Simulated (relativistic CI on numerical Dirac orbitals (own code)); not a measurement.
# Forbidden lines of Es XCIV

These numbers are calculated, not measured: Dirac-Coulomb-Breit CI, orbitals from a KLI potential per configuration, model QED (radiative potential, 1s self-energy scaled to tabulated hydrogen-like ionisation energies), unscaled Slater integrals (own radial code, finite nucleus).

Configurations in the expansion (outside the closed core 1s2): 2s²2p², 2s2p³, 2p⁴, 2s²2p3s, 2s²2p3p, 2p³3s, 2s²2p3d, 2p³3p, 2p³3d, 2s2p²3s, 2s2p²3p, 2s2p²3d, 2s²2p4s, 2s²2p4p, 2s²2p4d, 2s²2p4f. Levels of other configurations are missing.

```
λ vac (nm)           Lower              Upper  Type   A (s⁻¹)  log gf
   0.04164  2s²2p² ³P0 [1]  2s²2p4f ³F2 [109]    E2  3.30e+13   -2.37
   0.04194  2s²2p² ³P0 [1]   2s²2p4p ³D2 [77]    E2  4.88e+12   -3.19
   0.05067  2s²2p² ³P1 [2]  2s2p²3d ³D3 [132]    E2  3.98e+13   -1.97
   0.05072  2s²2p² ¹D2 [3]  2s2p²3d ³F4 [131]    E2  4.87e+13   -1.77
   0.05110  2s²2p² ¹D2 [3]  2s2p²3d ⁵D4 [119]    E2  3.12e+12   -2.96
   0.05148  2s²2p² ³P1 [2]  2s²2p4f ³D3 [115]    E2  4.02e+13   -1.95
   0.05151  2s²2p² ¹D2 [3]  2s²2p4f ³G4 [114]    E2  4.67e+13   -1.78
   0.05153  2s2p³ ³P°2 [4]   2p³3d ³D°1 [141]    E2  7.23e+13   -2.06
   0.05155  2s2p³ ³P°2 [4]   2p³3d ³F°3 [140]    E2  3.52e+13   -2.01
   0.05157  2s2p³ ³P°2 [4]   2p³3d ³D°2 [139]    E2  5.39e+13   -1.97
   0.05169  2s²2p² ¹D2 [3]  2s²2p4f ³G3 [108]    E2  1.63e+13   -2.34
   0.05181  2s²2p² ¹D2 [3]   2s2p²3d ³G4 [93]    E2  5.43e+13   -1.71
   0.05181  2s²2p² ³P0 [1]   2s2p²3d ³D2 [37]    E2  5.87e+13   -1.93
   0.05184  2s2p³ ¹P°1 [5]   2p³3d ³F°3 [140]    E2  4.39e+13   -1.91
   0.05185  2s²2p² ³P1 [2]   2s2p²3d ⁵F3 [91]    E2  3.90e+13   -1.96
   0.05186  2s2p³ ¹P°1 [5]   2p³3d ³D°2 [139]    E2  2.57e+13   -2.29
   0.05278  2s²2p² ³P1 [2]   2s²2p3p ³P2 [71]    E2  3.49e+12   -3.14
   0.05281  2s²2p² ¹D2 [3]   2s²2p3p ³P2 [71]    E2  7.86e+12   -2.78
   0.05288  2s²2p² ³P1 [2]   2s²2p3p ³D3 [69]    E2  6.95e+12   -2.69
   0.05291  2s²2p² ¹D2 [3]   2s²2p3p ¹P1 [70]    E2  1.00e+13   -2.90
   0.05292  2s²2p² ¹D2 [3]   2s²2p3p ³D3 [69]    E2  4.63e+12   -2.87
   0.05309  2s²2p² ³P0 [1]   2s²2p3p ³D2 [28]    E2  9.11e+12   -2.72
   0.05317  2s2p³ ³P°2 [4]  2s2p²3p ³F°4 [82]    E2  8.77e+12   -2.48
   0.07050  2s²2p² ³P2 [6]   2s²2p3p ³D3 [69]    E2  6.95e+12   -2.44
   0.07060  2s²2p² ¹D2 [3]   2s²2p3p ³D2 [28]    E2  6.10e+12   -2.64
   0.07070  2s2p³ ⁵S°2 [8]  2s2p²3p ⁵D°3 [79]    E2  5.66e+12   -2.53
   0.07073  2s2p³ ³D°3 [9]  2s2p²3p ³F°4 [82]    E2  5.68e+12   -2.42
   0.07800  2s²2p² ³P2 [6]   2s²2p3p ³D2 [43]    E2  1.11e+13   -2.29
   0.07831  2s²2p² ³P1 [2]   2s²2p3p ³D1 [22]    E2  7.96e+12   -2.66
   0.07838  2s²2p² ¹D2 [3]   2s²2p3p ³D1 [22]    E2  7.96e+12   -2.66
```

Terms are leading LS components. Brackets give the number of a level in order of energy, since labels repeat. The list gives strong lines, with weight on those to low levels, among the lowest 200 of 274 levels, so that lines to higher ones, which can be the strongest, are missing. Levels whose partners in the same complex of configurations lie outside the list can be far off, and so can their lines. Rates are taken at the computed energies, electric ones in the length gauge.

At this charge energies of transitions that change n are usually good to better than 1 %, and those within a shell (Δn = 0) to a few per cent.

LS names give the leading component of a level, which can be under half, so a name can repeat, a term be missing and a line seem to break the LS rules.

Cost: the run behind this took 1.6 s of wall time on one thread (processor not recorded).
